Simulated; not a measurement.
The numbers below are computed, except where a source is named.
Md LVIII, 44 electrons, occupied as [Kr] 4d8. Code: a radial shooting solver on a logarithmic mesh with Libxc functionals. Model: non-relativistic Kohn-Sham, PBE, spin-polarised, spherical densities, point nucleus; open shells are filled with parallel spins first (spin-orbit coupling, left out, can overturn this in heavy ions); relativity is left out, which matters for an element this heavy.

Normalised radial functions P(r) = r R(r), r in bohr:

```
   r/bohr * 4s down (the largest magnitude, 2.22, reaches the edge; | marks zero)
 0.001452                             |  *
 0.001637                             |  *
 0.001845                             |   *
 0.002081                             |   *
 0.002346                             |   *
 0.002645                             |    *
 0.002982                             |    *
 0.003362                             |     *
 0.003791                             |     *
 0.004274                             |     *
 0.004819                             |      *
 0.005434                             |      *
 0.006127                             |      *
 0.006908                             |      *
 0.007788                             |      *
 0.008711                             |      *
 0.009822                             |      *
  0.01107                             |     *
  0.01249                             |    *
  0.01408                             |   *
  0.01587                             |  *
   0.0179                             |*
  0.02018                            *|
  0.02275                          *  |
  0.02565                       *     |
  0.02892                     *       |
  0.03261                   *         |
  0.03677                  *          |
  0.04146                 *           |
  0.04674                  *          |
   0.0527                   *         |
  0.05895                      *      |
  0.06646                           * |
  0.07494                             |  *
  0.08449                             |       *
  0.09526                             |            *
   0.1074                             |               *
   0.1211                             |                *
   0.1365                             |              *
    0.154                             |        *
   0.1736                             |*
   0.1957                     *       |
   0.2207            *                |
   0.2488     *                       |
   0.2805  *                          |
   0.3163  *                          |
   0.3566      *                      |
   0.3989           *                 |
   0.4497                *            |
   0.5071                     *       |
   0.5717                         *   |
   0.6446                           * |
   0.7268                            *|
   0.8195                             *
   0.9239                             *
```

4s down: eigenvalue -4045.5 eV, 3 radial nodes at r = 0.0190, 0.0704, 0.177 bohr, <r> = 0.298 bohr, 90 % of the charge inside 0.419 bohr.

Time and hardware: the calculation behind this took 0.16 s of wall time on one thread (processor not recorded).
